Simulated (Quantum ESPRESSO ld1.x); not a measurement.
Input file for ld1.x (Quantum ESPRESSO 7.5):

```
 &input
    atom='Np',
    iswitch=1,
    rel=2,
    dft='PZ',
    config='[Xe] 4f14 5d4',
    rel_dist='average',
    verbosity='high',
    lsmall=.true.,
    prefix='ld1',
    max_out_wfc=37,
    file_charge='ld1.rho',
 /
```

Command: `OMP_NUM_THREADS=1 ld1.x < ld1.in > ld1.out`

It prints, in part:

```
     Program LD1 v.7.5 starts

     --------------------------- All-electron run ----------------------------

     dirac relativistic calculation

     atomic number is 93.00
     dft =PZ   lsd =0 sic =0 latt =0  beta=0.20 tr2=1.0E-14
     Exchange-correlation= PZ
                           (   1   1   0   0   0   0   0)
     mesh =2143 r(mesh) =  99.82319 a.u. xmin = -8.00 dx = 0.00800
     1 Ry =  13.60569312 eV, c = 137.03599908

     n l j   nl                  e(Ry)          e(Ha)          e(eV)
     Spin orbit split results
     1 0 0.5 1S 1( 2.00)   -8770.474918286   -4385.237459143-119328.3902811
     2 0 0.5 2S 1( 2.00)   -1673.170005380    -836.585002690 -22764.6376358
     2 1 0.5 2P 1( 2.00)   -1615.200599551    -807.600299776 -21975.9236896
     2 1 1.5 2P 1( 4.00)   -1318.371791716    -659.185895858 -17937.3620201
     3 0 0.5 3S 1( 2.00)    -449.438992569    -224.719496285  -6114.9290104
     3 1 0.5 3P 1( 2.00)    -423.140869704    -211.570434852  -5757.1248210
     3 1 1.5 3P 1( 4.00)    -354.477238206    -177.238619103  -4822.9085221
     4 0 0.5 4S 1( 2.00)    -140.104552831     -70.052276416  -1906.2195510
     4 1 0.5 4P 1( 2.00)    -128.225260584     -64.112630292  -1744.5935461
     4 1 1.5 4P 1( 4.00)    -110.065963924     -55.032981962  -1497.5237284
     3 2 1.5 3D 1( 4.00)    -313.071435272    -156.535717636  -4259.5538739
     3 2 2.5 3D 1( 6.00)    -299.211793522    -149.605896761  -4070.9838414
     5 0 0.5 5S 1( 2.00)     -55.633574038     -27.816787019   -756.9333357
     5 1 0.5 5P 1( 2.00)     -50.789339625     -25.394669813   -691.0241689
     5 1 1.5 5P 1( 4.00)     -45.831117502     -22.915558751   -623.5641202
     4 2 1.5 4D 1( 4.00)     -91.209234498     -45.604617249  -1240.9648546
     4 2 2.5 4D 1( 6.00)     -87.861955974     -43.930977987  -1195.4228102
     4 3 2.5 4F 1( 6.00)     -63.055581483     -31.527790741   -857.9148913
     4 3 3.5 4F 1( 8.00)     -62.163384127     -31.081692063   -845.7759279
     5 2 1.5 5D 1( 1.60)     -38.417106492     -19.208553246   -522.6913616
     5 2 2.5 5D 1( 2.40)     -37.560619967     -18.780309983   -511.0382688
     Averaged results
     1 0     1S 1( 2.00)   -8770.474918286   -4385.237459143-119328.3902811
     2 0     2S 1( 2.00)   -1673.170005380    -836.585002690 -22764.6376358
     2 1     2P 1( 6.00)   -1417.314727661    -708.657363830 -19283.5492433
     3 0     3S 1( 2.00)    -449.438992569    -224.719496285  -6114.9290104
     3 1     3P 1( 6.00)    -377.365115372    -188.682557686  -5134.3139551
     4 0     4S 1( 2.00)    -140.104552831     -70.052276416  -1906.2195510
     4 1     4P 1( 6.00)    -116.119062811     -58.059531405  -1579.8803343
     3 2     3D 1(10.00)    -304.755650222    -152.377825111  -4146.4118544
     5 0     5S 1( 2.00)     -55.633574038     -27.816787019   -756.9333357
     5 1     5P 1( 6.00)     -47.483858210     -23.741929105   -646.0508031
     4 2     4D 1(10.00)     -89.200867384     -44.600433692  -1213.6396279
     4 3     4F 1(14.00)     -62.545754422     -31.272877211   -850.9783408
     5 2     5D 1( 4.00)     -37.903214577     -18.951607288   -515.6995059

     final scf error:  6.7E-15 reached in  27 iterations

     Etot =  -57418.511173 Ry,  -28709.255587 Ha, -781218.642602 eV

     Ekin =   70949.431437 Ry,   35474.715719 Ha,  965316.191388 eV
     Encl = -146280.961128 Ry,  -73140.480564 Ha,-1990253.866846 eV
     Eh   =   18823.599746 Ry,    9411.799873 Ha,  256108.121618 eV
     Exc  =    -910.581229 Ry,    -455.290614 Ha,  -12389.088762 eV

     normalization and overlap integrals

     s(1S/1S) =  1.000000  <r> =   0.0134  <r2> =    0.0003  r(max) =   0.0079
     LC norm =  0.86914467 + SC norm =  0.13085533 =  1.00000000
     s(2S/2S) =  1.000000  <r> =   0.0556  <r2> =    0.0037  r(max) =   0.0476
     LC norm =  0.96910302 + SC norm =  0.03089698 =  1.00000000
     s(2P/2P) =  1.000000  <r> =   0.0449  <r2> =    0.0026  r(max) =   0.0346
     LC norm =  0.96898297 + SC norm =  0.03101703 =  1.00000000
     s(2P/2P) =  1.000000  <r> =   0.0553  <r2> =    0.0037  r(max) =   0.0429
     LC norm =  0.97390079 + SC norm =  0.02609921 =  1.00000000
     s(3S/3S) =  1.000000  <r> =   0.1447  <r2> =    0.0241  r(max) =   0.1347
     LC norm =  0.98937442 + SC norm =  0.01062558 =  1.00000000
     s(3P/3P) =  1.000000  <r> =   0.1359  <r2> =    0.0217  r(max) =   0.1244
     LC norm =  0.98941939 + SC norm =  0.01058061 =  1.00000000
     s(3P/3P) =  1.000000  <r> =   0.1545  <r2> =    0.0278  r(max) =   0.1425
     LC norm =  0.99086971 + SC norm =  0.00913029 =  1.00000000
     s(4S/4S) =  1.000000  <r> =   0.3136  <r2> =    0.1112  r(max) =   0.2998
     LC norm =  0.99610355 + SC norm =  0.00389645 =  1.00000000
     s(4P/4P) =  1.000000  <r> =   0.3116  <r2> =    0.1106  r(max) =   0.2951
     LC norm =  0.99620365 + SC norm =  0.00379635 =  1.00000000
     s(4P/4P) =  1.000000  <r> =   0.3480  <r2> =    0.1375  r(max) =   0.3300
     LC norm =  0.99676299 + SC norm =  0.00323701 =  1.00000000
     s(3D/3D) =  1.000000  <r> =   0.1331  <r2> =    0.0208  r(max) =   0.1103
     LC norm =  0.99097100 + SC norm =  0.00902900 =  1.00000000
     s(3D/3D) =  1.000000  <r> =   0.1386  <r2> =    0.0224  r(max) =   0.1148
     LC norm =  0.99133050 + SC norm =  0.00866950 =  1.00000000
     s(5S/5S) =  1.000000  <r> =   0.6305  <r2> =    0.4433  r(max) =   0.6110
     LC norm =  0.99862185 + SC norm =  0.00137815 =  1.00000000
     s(5P/5P) =  1.000000  <r> =   0.6486  <r2> =    0.4706  r(max) =   0.6259
     LC norm =  0.99870167 + SC norm =  0.00129833 =  1.00000000
     s(5P/5P) =  1.000000  <r> =   0.7112  <r2> =    0.5649  r(max) =   0.6889
     LC norm =  0.99886655 + SC norm =  0.00113345 =  1.00000000
     s(4D/4D) =  1.000000  <r> =   0.3435  <r2> =    0.1359  r(max) =   0.3171
     LC norm =  0.99696529 + SC norm =  0.00303471 =  1.00000000
     s(4D/4D) =  1.000000  <r> =   0.3542  <r2> =    0.1442  r(max) =   0.3274
     LC norm =  0.99709866 + SC norm =  0.00290134 =  1.00000000
     s(4F/4F) =  1.000000  <r> =   0.3400  <r2> =    0.1348  r(max) =   0.2768
     LC norm =  0.99742834 + SC norm =  0.00257166 =  1.00000000
     s(4F/4F) =  1.000000  <r> =   0.3452  <r2> =    0.1387  r(max) =   0.2812
     LC norm =  0.99748228 + SC norm =  0.00251772 =  1.00000000
     s(5D/5D) =  1.000000  <r> =   0.7565  <r2> =    0.6431  r(max) =   0.7228
     LC norm =  0.99900739 + SC norm =  0.00099261 =  1.00000000
     s(5D/5D) =  1.000000  <r> =   0.7740  <r2> =    0.6729  r(max) =   0.7463
     LC norm =  0.99904035 + SC norm =  0.00095965 =  1.00000000

     LC charge = 71.23576753 + SC charge =  0.76423247 = 72.00000000

     ------------------------ End of All-electron run ------------------------
```

Run on one thread of a shared host, so times are rough (Intel(R) Xeon(R) Processor @ 2.60GHz): 0.65 s of CPU time, 1.5 s wall, 27 iterations on 2143 mesh points.
